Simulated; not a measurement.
Results of a calculation; reference values are marked as such.
Pm+, 60 electrons, occupied as [Kr] 4d10 4f5 5p6 6s1 5f2 (not the ground configuration).

Code: a radial shooting solver on a logarithmic mesh with Libxc functionals. Model: Dirac Kohn-Sham, XLYP, spin-unpolarised, spherical densities, point nucleus; open shells fill j = l - 1/2 first.

Energy parts (eV):
part                      energy
total                 -272781.40
kinetic                295002.98
electron-nucleus      -666113.72
Hartree                104596.41
exchange-correlation    -6267.07

Orbitals (lengths in bohr, moments of r in powers of bohr):
orbital,occ.,eigenvalue (eV),<1/r>
1s1/2,2,-45014.78,67.45
2s1/2,2,-7335.016,16.00
2p1/2,2,-6947.389,15.98
2p3/2,4,-6386.789,14.30
3s1/2,2,-1616.897,5.804
3p1/2,2,-1450.766,5.719
3p3/2,4,-1338.040,5.297
3d3/2,4,-1049.399,5.170
3d5/2,6,-1024.962,5.064
4s1/2,2,-339.7903,2.413
4p1/2,2,-276.6317,2.308
4p3/2,4,-252.0607,2.166
4d3/2,4,-148.2091,1.946
4d5/2,6,-143.8439,1.911
5p1/2,2,-45.3505,0.8520
5p3/2,4,-41.5917,0.8054
4f5/2,5,-24.7478,1.376
4f7/2,0,-24.2387,1.362
6s1/2,1,-14.4456,0.3918
5f5/2,2,-3.0029,0.2096
5f7/2,0,-2.9927,0.2089

The highest occupied level is 5f5/2 at -3.003 eV. The configuration is held as typed, so some empty levels lie below it. Summed over all electrons, <r^2> = 129.6 bohr^2, which gives a Langevin (diamagnetic) susceptibility term of -103 x 10^-6 cm^3/mol.

Timing: the run behind this took 0.16 s of wall time on one thread (processor not recorded).
